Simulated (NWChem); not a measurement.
Molecule: CH7AlO3; SMILES of its parts O.[CH3][Al]([OH])[OH]

```xyz
12

Al    -0.0243     0.1683    -0.1118
C     -0.0349     2.0819     0.2984
H      0.2100     2.6930    -0.5963
H      0.6926     2.3553     1.0910
H     -1.0408     2.4020     0.6420
O      1.4496    -0.7670    -0.2663
H      2.3278    -0.3590    -0.2927
O     -1.3917    -0.5680    -0.9654
H     -1.3498    -0.8697    -1.8846
O     -0.7007    -0.9691     1.4161
H      0.0501    -1.6036     1.4442
H     -1.3309    -1.3616     0.7441
```
Atoms are numbered in this order, from 1.

Results from NWChem. Pople sets run with spherical d functions. Coordinates come from a PBE-D3(BJ)/def2-SVP optimisation. Not confirmed as a minimum by frequencies. Vzz is the largest principal value of the second derivative of the potential at the nucleus (NWChem prints the opposite sign); η is the asymmetry. Non-relativistic.

Task: Order these runs by computing time, cheapest first, and give rough ratios: CAM-B3LYP/def2-TZVP; CAM-B3LYP/def2-SVP; Hartree-Fock/def2-SVP.

Result: Hartree-Fock/def2-SVP (1), CAM-B3LYP/def2-SVP (7), CAM-B3LYP/def2-TZVP (60). Ratios are rough, from one shared machine; the cheapest took very roughly 11 core-seconds. What differs between the cheapest and the dearest: Vzz Al1 (a.u.) 0.709 → 0.817; η Al1 0.57 → 0.56; Vzz O6 (a.u.) 1.535 → 1.410; η O6 0.28 → 0.25.
